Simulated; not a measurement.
C7H17InO⁺, that is InEt2(OiPr) with one electron fewer. Charge 1, multiplicity 2. Geometry PBE0-D4/def2-SVP, that of the neutral singlet; atoms count from 1.

```
atom    x (Å)    y (Å)    z (Å)
 In1   0.9496  -0.8892   0.0063
  C2   2.2935  -1.2260   1.6668
  C3   2.3235  -0.0527   2.6380
  H4   3.2957  -1.4705   1.2803
  H5   1.9237  -2.1414   2.1602
  H6   2.9207  -0.2863   3.5363
  H7   2.7660   0.8461   2.1805
  H8   1.3124   0.2288   2.9681
  C9   0.5600  -1.4683  -2.0507
 C10   0.9049  -0.3786  -3.0616
 H11  -0.5128  -1.7196  -2.0971
 H12   1.1148  -2.3963  -2.2616
 H13   0.6646  -0.6922  -4.0923
 H14   0.3475   0.5533  -2.8731
 H15   1.9771  -0.1224  -3.0498
 O16  -0.3879   0.4847   0.6753
 C17  -1.5477   0.8765   0.0056
 C18  -1.9240   2.2788   0.4620
 C19  -2.6779  -0.1160   0.2576
 H20  -1.3848   0.9173  -1.0968
 H21  -2.1125   2.2786   1.5475
 H22  -2.8246   2.6512  -0.0519
 H23  -1.0947   2.9746   0.2655
 H24  -2.4044  -1.1182  -0.1124
 H25  -2.8693  -0.1967   1.3397
 H26  -3.6129   0.1844  -0.2422
```

In the def2 sets In takes a core potential; there is no spin–orbit coupling.

**Question.** Estimate the Mulliken populations from the PBE0/def2-TZVP orbitals of the program.

**Answer.** 
```csv
atom,charge (e),spin (α − β)
In1,0.79,0.00
C2,-0.36,0.05
C3,-0.38,0.01
H4,0.17,0.00
H5,0.17,0.00
H6,0.17,0.01
H7,0.15,0.00
H8,0.15,0.00
C9,-0.32,0.32
C10,-0.41,0.00
H11,0.18,0.00
H12,0.20,0.00
H13,0.20,0.04
H14,0.15,0.00
H15,0.16,0.00
O16,-0.33,0.43
C17,0.05,0.00
C18,-0.34,0.03
C19,-0.37,0.00
H20,0.11,0.08
H21,0.15,0.00
H22,0.15,0.00
H23,0.15,0.00
H24,0.11,0.00
H25,0.16,0.01
H26,0.16,0.00
```
Mulliken values and Mayer orders depend strongly on the basis.

**Question.** Where does the spin sit?

**Answer.** Summed by element: In 0.00, C 0.41, H 0.16, O 0.43, of 1 unpaired in all. Largest on single atoms: O16 0.43, C9 0.32, H20 0.08.

**Question.** And the Mayer bond orders between bonded heavy atoms (over 0.3)?

**Answer.** In1–C2 0.92 (2.16 Å); In1–C9 0.74 (2.17 Å); In1–O16 0.71 (2.03 Å); C2–C3 1.01 (1.52 Å); C9–C10 1.04 (1.53 Å); O16–C17 0.99 (1.40 Å); C17–C18 0.99 (1.52 Å); C17–C19 1.01 (1.53 Å).
